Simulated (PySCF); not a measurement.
## Computed structure and properties of [Ra(PH3)]2+

System: [Ra(PH3)]2+ (singlet); start: template (C3v). Method: PySCF 2.14.0, RKS PBE0, Ra CRENBL with ECP78, P def2-SVP, H def2-SVP; non-relativistic Hamiltonian with scalar-relativistic core potentials where named; density fitting; no spin-orbit coupling.

Input of the relaxation:

```python
mol = gto.M(atom='''
Ra    -0.00000    -0.00000    -0.43619
P      0.00000     0.00000     2.83381
H      1.21001    -0.00000     3.57701
H     -0.60500     1.04790     3.57701
H     -0.60501    -1.04789     3.57701''',
    basis={'Ra': 'CRENBL', 'P': 'def2-SVP', 'H': 'def2-SVP'},
    ecp={'Ra': 'CRENBL'},
    charge=2, spin=0)
mf = dft.RKS(mol, xc='PBE0')
mf.grids.atom_grid = (50, 194)
mf = mf.density_fit()  # fitting sets: Ra AutoAux, P def2-universal-JKFIT, H def2-universal-JKFIT
mf.conv_tol = 1e-08; mf.max_cycle = 55
mf.kernel(dm0)  # dm0: converged density of the start geometry
# quasi-Newton relaxation in Cartesian coordinates to a largest gradient under 0.00045 Eh/bohr, steps kept in the point group
```

Run from Python with OMP_NUM_THREADS=2; the lines above give its settings. Where DIIS fails, smearing, a level shift and second-order steps follow.
It took 7.7 s on 2 threads of Arm Neoverse V2 (shared host), from the converged density of the start.

Course of the relaxation:

```
step  energy above end (eV)  largest force component within the symmetry (eV/Å)
   0                 0.0599                                               1.032
   1                 0.0116                                               0.549
   2                 0.0023                                               0.124
   3                 0.0012                                               0.073
   4                 0.0003                                               0.056
   5                 0.0000                                               0.036
   6                 0.0000                                               0.007
```

Relaxed geometry (C3v):

```xyz
5

Ra    0.0000    0.0000   -0.4729
P     0.0000    0.0000    2.9053
H     1.2557    0.0000    3.5654
H    -0.6279    1.0875    3.5654
H    -0.6279   -1.0875    3.5654
```

| contact | Å |
| --- | --- |
| Ra1–P2 (PH3) | 3.378 |

On the finer grid (75, 302):

```yaml
HOMO: -16.73 eV
LUMO: -10.37 eV
Dipole_about_the_centre_of_mass: 0.85 D
Set_of_Mulliken_populations_of_Ra1_outside_the_core_potential: s 2.07, p 6.03, d 0.10
D3_BJ_dispersion_energy_not_in_the_energies: -0.111 eV
```

```json
{"atom": "Ra1", "Mulliken (e)": "1.80", "Löwdin (e)": "1.62", "spin (e)": "0.00"}
{"atom": "P2", "Mulliken (e)": "-0.23", "Löwdin (e)": "0.26", "spin (e)": "0.00"}
{"atom": "H3", "Mulliken (e)": "0.14", "Löwdin (e)": "0.04", "spin (e)": "0.00"}
{"atom": "H4", "Mulliken (e)": "0.14", "Löwdin (e)": "0.04", "spin (e)": "0.00"}
{"atom": "H5", "Mulliken (e)": "0.14", "Löwdin (e)": "0.04", "spin (e)": "0.00"}
```

A rough frequency check found all modes real, so this is a minimum.

Taking off one PH3 (charge 0, singlet; the rest: singlet) in vacuum, both parts rigid, costs 1.56 eV; the small basis without counterpoise inflates it. Parting with an electron moved from the ligand to the metal can be far cheaper, even downhill.

Rigid scan of PH3 along the line from its metal:

distance to P2 (Å), energy (eV) and a bar:
```
     3.08      0.168 ##############################
     3.18      0.067 ############
     3.28      0.015 ###
     3.38      0.000 
     3.48      0.012 ##
     3.58      0.044 ########
     3.78      0.144 ##########################
```

One start shape was tried, so this needn't be the lowest isomer.
